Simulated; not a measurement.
```yaml
crystal:
  periodic: [false, false, false]
  atoms:
    - {symbol: Si, position_ang: [0.005769, -0.002349, 0.483681]}
    - {symbol: C, position_ang: [0.030132, -0.009427, 2.340628]}
    - {symbol: H, position_ang: [0.786073, -0.710374, 2.727885]}
    - {symbol: H, position_ang: [-0.945753, -0.311606, 2.751838]}
    - {symbol: H, position_ang: [0.265643, 0.988912, 2.741364]}
    - {symbol: N, position_ang: [1.633696, 0.104654, -0.159007]}
    - {symbol: C, position_ang: [2.019003, -0.384948, -1.469693]}
    - {symbol: C, position_ang: [2.749870, 0.593176, 0.629114]}
    - {symbol: H, position_ang: [2.510776, 0.413239, -2.055287]}
    - {symbol: H, position_ang: [1.152187, -0.757182, -2.031138]}
    - {symbol: H, position_ang: [2.743283, -1.216661, -1.380446]}
    - {symbol: H, position_ang: [2.416465, 0.987888, 1.597653]}
    - {symbol: H, position_ang: [3.489659, -0.208874, 0.811402]}
    - {symbol: H, position_ang: [3.273501, 1.402164, 0.087810]}
    - {symbol: N, position_ang: [-0.910409, 1.365035, -0.120732]}
    - {symbol: C, position_ang: [-0.700684, 1.965023, -1.425368]}
    - {symbol: C, position_ang: [-1.874972, 2.076977, 0.696742]}
    - {symbol: H, position_ang: [-1.648065, 2.004247, -1.993453]}
    - {symbol: H, position_ang: [0.043076, 1.407858, -2.009750]}
    - {symbol: H, position_ang: [-0.337789, 3.005440, -1.325046]}
    - {symbol: H, position_ang: [-2.034976, 1.574834, 1.659627]}
    - {symbol: H, position_ang: [-1.543444, 3.114295, 0.891136]}
    - {symbol: H, position_ang: [-2.846463, 2.138489, 0.173272]}
    - {symbol: N, position_ang: [-0.729586, -1.469089, -0.134197]}
    - {symbol: C, position_ang: [-0.845867, -2.675516, 0.663840]}
    - {symbol: C, position_ang: [-1.377472, -1.565359, -1.429211]}
    - {symbol: H, position_ang: [-1.905680, -2.913491, 0.873520]}
    - {symbol: H, position_ang: [-0.313640, -2.579073, 1.619060]}
    - {symbol: H, position_ang: [-0.420822, -3.536742, 0.116755]}
    - {symbol: H, position_ang: [-1.279625, -0.631880, -1.998538]}
    - {symbol: H, position_ang: [-0.946382, -2.393825, -2.020516]}
    - {symbol: H, position_ang: [-2.457490, -1.775835, -1.312946]}
basis:
  gaussian: {orbitals: def2-TZVP, initial_orbitals: start.molden}
total_charge: 1
magnetization: {spin_polarized: true, initial_magnetization: 1}
hamiltonian: {xc: pbe0, dispersion: d4}
scf: {omitted_lower_state_checks: [starts]}
output: {orbitals: {seedname: orbitals}}
```

The file start.molden holds the orbitals of an earlier run on this structure, at another level or in another basis.

```sh
$ dft run in.yaml --threads 4 --pin off --events-out ev --progress --plain --max-ram 6963MiB
```

Problem. Does this run fit into the memory that it is given?

Solution. No. It has 473 basis functions, and the program plans for 6.93 GiB where 6.79 GiB are given.

Cost: the PBE0-D4/def2-TZVP single point behind this (32 atoms in its input) lasted 12 s of wall time on 4 threads of Arm Neoverse V2. The host was shared with other jobs. The program was a development build.
